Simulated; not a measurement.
Values are calculated unless marked as measured or tabulated.
The iridium ion Ir3+, configuration [Xe] 4f14 5d5.75 5f0.25 (fractional occupations, a model configuration).

Level of theory: Dirac Kohn-Sham, PBE, spin-unpolarised, spherical densities, point nucleus; open shells fill j = l - 1/2 first (a radial shooting solver on a logarithmic mesh with Libxc functionals).

Energy parts (eV):
part                       energy
total                  -485879.54
kinetic                 553906.65
electron-nucleus      -1217238.78
Hartree                 186919.41
exchange-correlation     -9466.82

Orbitals (lengths in bohr, moments of r in powers of bohr; r(max) is where P^2 peaks):
| orbital | occ. | eigenvalue (eV) | r(max) | small-component weight |
|---|---|---|---|---|
| 1s1/2 | 2 | -76054.64 | 0.01081 | 8.51e-02 |
| 2s1/2 | 2 | -13321.71 | 0.06249 | 1.94e-02 |
| 2p1/2 | 2 | -12760.85 | 0.04620 | 1.95e-02 |
| 2p3/2 | 4 | -11133.03 | 0.05336 | 1.74e-02 |
| 3s1/2 | 2 | -3141.069 | 0.1759 | 6.44e-03 |
| 3p1/2 | 2 | -2890.196 | 0.1644 | 6.39e-03 |
| 3p3/2 | 4 | -2533.759 | 0.1790 | 5.79e-03 |
| 3d3/2 | 4 | -2115.649 | 0.1397 | 5.68e-03 |
| 3d5/2 | 6 | -2038.639 | 0.1437 | 5.52e-03 |
| 4s1/2 | 2 | -696.2504 | 0.3977 | 2.16e-03 |
| 4p1/2 | 2 | -590.4495 | 0.3965 | 2.06e-03 |
| 4p3/2 | 4 | -506.1496 | 0.4268 | 1.84e-03 |
| 4d3/2 | 4 | -332.9315 | 0.4211 | 1.64e-03 |
| 4d5/2 | 6 | -317.2853 | 0.4306 | 1.58e-03 |
| 4f5/2 | 6 | -97.0049 | 0.3927 | 1.20e-03 |
| 4f7/2 | 8 | -93.8831 | 0.3974 | 1.17e-03 |
| 5s1/2 | 2 | -130.7835 | 0.8912 | 5.22e-04 |
| 5p1/2 | 2 | -97.4519 | 0.9462 | 4.43e-04 |
| 5p3/2 | 4 | -83.6784 | 1.026 | 3.79e-04 |
| 5d3/2 | 4 | -39.0271 | 1.249 | 2.20e-04 |
| 5d5/2 | 1.75 | -37.5553 | 1.284 | 2.08e-04 |
| 5f5/2 | 0.25 | -10.8539 | 3.584 | 2.37e-05 |
| 5f7/2 | 0 | -10.8342 | 3.598 | 2.36e-05 |
| 6s1/2 | 0 | -32.2913 | 2.155 | 9.82e-05 |
| 6p1/2 | 0 | -24.7767 | 2.479 | 7.39e-05 |
| 6p3/2 | 0 | -22.8863 | 2.685 | 6.54e-05 |

The highest occupied level is 5f5/2 at -10.854 eV. The configuration is held as typed, so some empty levels lie below it. The density falls to 0.001 e/bohr^3 at r = 3.51 bohr. Summed over all electrons, <r^2> = 41.09 bohr^2, which gives a Langevin (diamagnetic) susceptibility term of -32.5 x 10^-6 cm^3/mol.

The calculation behind this took 0.28 s (wall time) on one thread (processor not recorded).
